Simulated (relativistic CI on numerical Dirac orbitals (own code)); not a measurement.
**One change at a time: Hs XCI**

Base calculation: Dirac-Coulomb-Breit CI, orbitals from a KLI potential per configuration, QED by a radiative potential, unscaled Slater integrals.

Configurations in the expansion (outside the closed core [Ne]): 3s2 3p6, 3s2 3p5 3d, 3s 3p6 3d, 3s2 3p5 4s, 3s2 3p5 4p, 3s2 3p5 4d, 3s2 3p5 4f, 3s 3p6 4s, 3s 3p6 4p, 3p6 3d 4p, 3s 3p6 4d, 3s2 3p5 5s, 3s 3p6 4f, 3s2 3p5 5p, 3s2 3p5 5d, 3s2 3p5 5f, 3s2 3p5 5g, 3s2 3p5 6s, 3s 3p6 5s, 3s2 3p5 6p, 3s2 3p5 6d, 3s 3p6 5p, 3p6 3d2, 3p5 3d3, 3p5 3d2 4s, 3p5 3d2 4p, 3p5 3d2 4d, 3p5 3d2 4f, 3p6 3d 4s, 3p5 3d 4s2, 3p5 3d 4s 4p, 3p5 3d 4s 4d, 3p5 3d 4s 4f. Double excitations out of closed p, d and f shells are left out; levels of such configurations are missing from the list, as are those of other unlisted configurations, and high levels can miss mixing partners. These lack a partner that the ground configuration has and come out too high: 3s2 3p5 5s, 3s2 3p5 5p, 3s2 3p5 5d, 3s2 3p5 5f, 3s2 3p5 5g.

Variants: (1) QED terms removed. Shifts of the energy above 3s2 3p6 1S_0, in eV, for the lowest level and the first level of each name with at least 55 % of one term (blank where a level changes its place among those of its configuration and J or its character, or is not in the variant):

```tsv
Level	Base	Δ(1)
3s2 3p6 1S_0	0.00	0.00
3s2 3p5 3d 3P°_0	392.89	+4.80
3s2 3p5 3d 3P°_1	413.46	+4.80
3s2 3p5 3d 3F°_4	850.63	+3.95
3s2 3p5 3d 3D°_3	878.37	+3.95
3s2 3p5 3d 1P°_1	925.92	+3.95
3s2 3p5 3d 3F°_2	2784.23	+5.54
3s 3p6 3d 3D_1	3192.85	+22.38
3s 3p6 3d 3D_2	3205.64	+22.39
3s 3p6 3d 3D_3	3640.18	+21.52
3s 3p6 3d 1D_2	3665.27	+21.54
3s2 3p5 4s 3P°_2	5367.75	-4.24
3s2 3p5 4s 1P°_1	5374.83	-4.22
3p6 3d2 3F_2	6412.62	+45.25
3s2 3p5 4p 3D_3	6451.36	+2.29
3s2 3p5 4p 1P_1	6451.43	+2.29
3p6 3d2 3P_0	6455.96	+45.25
3s2 3p5 4p 3P_2	6461.59	+2.30
3s2 3p5 4p 1S_0	6496.88	+2.26
3s2 3p5 4d 3P°_0	6632.83	+4.34
3s2 3p5 4d 3P°_1	6640.89	+4.34
3s2 3p5 4d 3F°_4	6819.79	+4.01
```

At this charge energies of transitions that change n are usually good to better than 1 %, and those within a shell (Δn = 0) to a few per cent.

Ionisation energy from the two ground configurations alone: base 14217.8 eV; QED terms removed 14222.4 eV. The NIST ASD value (theoretical) is 14200 eV.

LS names give the leading component of a level, which can be under half, so a name can repeat, a term be missing and a line seem to break the LS rules.

Cost: of two timed runs behind this, the shorter took 2 s of wall time and the longer 7 s, on one thread of Arm Neoverse N1. The hosts were shared with other jobs.
